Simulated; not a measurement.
Harmonic frequencies (cm⁻¹) at PBE0-D4/def2-TZVP from the program: 29, 59, 92, 195, 243, 460, 529, 549, 679, 684, 736, 782, 838, 839, 868, 925, 950, 971, 1021, 1068, 1387, 2236, 2241, 2244, 2249, 3051, 3110.

Each molecule was computed in one conformer, which needn't be the lowest.

**Question.** Which molecule is it?
A. `O[SiH2]C#C[SiH2]O`
B. `C[SiH](F)[SiH2]Cl`
C. `O[SiH](O)S[SiH3]`
D. `F[SiH2]C[SiH2]Cl`

**Answer.** D.

Wall times of runs on species here: PBE0-D4/def2-TZVP vibrational analysis (4 runs), 2.2 to 4.1 min each. They ran on 4 threads of Arm Neoverse V2 or Intel Xeon at 2.8 GHz (where recorded). Some shared hosts; development build.
